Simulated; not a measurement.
Reactions of `C=C(N)[SiH3]`.

Isolated molecules relaxed with PBE0-D4/def2-TZVP; ΔE leaves out vibrations. CCSD(T)/CBS adds triple-zeta CCSD(T) − MP2 to the extrapolated MP2 energy (def2 sets, frozen cores). This one scheme is used for every species, atoms too. Open shells (•) are unrestricted, without spin–orbit coupling. Spin–orbit coupling would lower the free atoms: a little for C, Si. One conformer a species, not always the lowest.

Question: Order these by ΔE at CCSD(T)/CBS, lowest first. (An estimate is asked.)
A. `C=C(N)[SiH3]` + HCl → `C=C(N)Cl` + SiH₄
B. `C=C(N)[SiH3]` → `CN(C)[SiH]`
C. `C=C(N)[SiH3]` → `CC[Si]N`
D. `C=C(N)[SiH3]` + CH₃NH₂ → `C=C([SiH3])NC` + NH₃
E. `C=C(N)[SiH3]` → `C=C[SiH2]N`
F. `C=C(N)[SiH3]` → 2 C• + 7 H• + N• + Si•
G. `C=C(N)[SiH3]` + `BO` → `BOC(=C)N` + SiH₄

Answer: E (-98.2 kJ/mol), C (-78.1 kJ/mol), D (-12.6 kJ/mol), B (+10.2 kJ/mol), A (+48.0 kJ/mol), G (+56.9 kJ/mol), F (+3956.4 kJ/mol).

Largest T1 diagnostic: 0.015, for `CN(C)[SiH]`.

Wall times of runs on species here: PBE0-D4/def2-TZVP vibrational analysis (10 runs), 1.5 s to 5.3 min each. They ran on 2 to 4 threads of various AMD EPYC and Arm Neoverse processors (where recorded). Some shared hosts; development build.
